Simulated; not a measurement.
Reactions of hexafluoroethane, C₂F₆.

Computed with an electronic-structure code on PBE0-D4/def2-TZVP structures; ΔE is electronic, products minus reactants. CCSD(T)/CBS adds triple-zeta CCSD(T) − MP2 to the extrapolated MP2 energy (def2 sets, frozen cores). This one scheme is used for every species. DFT in def2-TZVPP. Elements past krypton have def2 core potentials. For Br, Te outer-core shells are correlated without core-valence functions, which leaves a few kJ/mol of doubt a bond. Scalar relativity is left out up to krypton. One conformer a species, not always the lowest.

```tsv
reaction	PBE-D4 (eV)	HF/CBS(def2) (eV)	CCSD(T)/def2-SVP (eV)	CCSD/CBS(def2) (eV)
`FC(F)(F)C(F)(F)F` + HBr → `FC(F)(F)Br` + `FC(F)F`	0.13	0.34	0.49	0.28
`FC(F)(F)C(F)(F)F` + H₂Te → `FC(F)(F)[TeH]` + `FC(F)F`	-0.01	0.28	0.44	0.11
`FC(F)(F)C(F)(F)F` + H₂ → `FC(F)F` + `FC(F)F`	-0.74	-1.01	-0.67	-0.82
`FC(F)(F)C(F)(F)F` + `O=CO` → `O=COC(F)(F)F` + `FC(F)F`	0.13	-0.04	0.01	0.10
```

Task: Give the CCSD(T)/CBS values in the same order. (An estimate is asked.)

Result: The calculation gave: 0.26, 0.08, -0.77, 0.10 eV.

Largest T1 diagnostic: 0.016, for `O=CO`.

Wall times of runs on species here: PBE0-D4/def2-TZVP vibrational analysis (9 runs), 0.15 to 56 s each. They ran on 2 to 4 threads of various AMD EPYC and Arm Neoverse processors (where recorded), plus one NVIDIA H100 GPU for one of the runs. Some shared hosts and GPUs; development build.
